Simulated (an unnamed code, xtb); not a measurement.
**BGe2H4: which of two structures lies lower**

Structure a is a doublet given by its coordinates and structure b is a doublet given by its coordinates. Both are isolated molecules in the gas phase, relaxed with PBE0-D3(BJ)/def2-SVP.

a (Å):

| atom | x (Å) | y (Å) | z (Å) |
| --- | --- | --- | --- |
| B | -2.1123 | -1.6281 | 0.4271 |
| Ge | -0.3710 | -2.9462 | 0.4799 |
| Ge | -0.2776 | -0.4710 | 0.1685 |
| H | -2.6508 | -1.4728 | 1.5004 |
| H | -2.7820 | -1.7292 | -0.5767 |
| H | 0.3467 | -1.8691 | -0.7508 |
| H | 0.4770 | -1.6142 | 1.3145 |

Close contacts (Å): B1–Ge2 2.18, B1–Ge3 2.18, Ge2–Ge3 2.50, B1–H4 1.21, B1–H5 1.21, Ge2–H6 1.79, Ge2–H7 1.79, Ge3–H6 1.79, Ge3–H7 1.79.

b (Å):

```xyz
7

B     1.1398   -1.3082   -0.5046
Ge   -0.3398   -0.1553    0.2521
Ge   -2.2413    0.6775    1.3237
H     0.5127   -2.0861   -1.2137
H    -1.6910   -0.9835    1.2441
H     1.8608   -0.5176   -1.0906
H     1.6107   -1.8131    0.5073
```

Close contacts (Å): B1–Ge2 2.02, Ge2–Ge3 2.34, B1–H4 1.23, B1–H6 1.22, B1–H7 1.23, Ge2–H5 1.87, Ge3–H5 1.75.

Task: Estimate which is lower in electronic energy at CCSD(T)/def2-SVP + ΔMP2/def2-TZVPP, and by roughly how much.

Result: The CCSD(T)/def2-SVP + ΔMP2/def2-TZVPP calculation puts structure a lower, by 7.2 kcal/mol.

Level by level:

```tsv
level	geometry	E(b) − E(a) (kcal/mol)	departure from the last row (kcal/mol)	job, with rough time for the two
PBE0-D3(BJ)/def2-SVP	PBE0-D3(BJ)/def2-SVP	+5.9	−1.3	optimisation, 2.1 min
HF/def2-SVP	PBE0-D3(BJ)/def2-SVP	+3.5	−3.8	part of the CCSD(T) run
MP2/def2-SVP	PBE0-D3(BJ)/def2-SVP	+4.6	−2.7	part of the CCSD(T) run
CCSD(T)/def2-SVP	PBE0-D3(BJ)/def2-SVP	+5.0	−2.3	single point
CCSD(T)/def2-SVP + ΔMP2/def2-TZVPP	PBE0-D3(BJ)/def2-SVP	+7.2		single point, 83 s
```

None of the levels shown reverses the order. The largest departure from CCSD(T)/def2-SVP + ΔMP2/def2-TZVPP is that of HF/def2-SVP, 3.8 kcal/mol. Levels run at GFN2-xTB geometries aren't shown. The last row adds to CCSD(T) the change of the MP2 difference between the two basis sets, here +2.3 kcal/mol.

With harmonic frequencies from PBE0-D3(BJ)/def2-SVP (ideal gas, rigid rotor, one conformer each, 298.15 K, 1 atm): on the last row, ΔE + ΔZPE = +6.5 kcal/mol. A mode under 50 cm⁻¹ makes harmonic enthalpies and free energies unreliable, so none is given.

Open shells are spin-unrestricted. The correlated steps freeze 19 core orbitals; the filled d shell of Ge is correlated, in a basis made for valence electrons. Run with the unnamed code; the last row on 2 threads of Arm Neoverse V2 on a shared host.

Run times: 14 timed runs behind this (inputs of 7 atoms), on 2 threads of Arm Neoverse V2. The machines were shared with other jobs. The unnamed code was a development build.
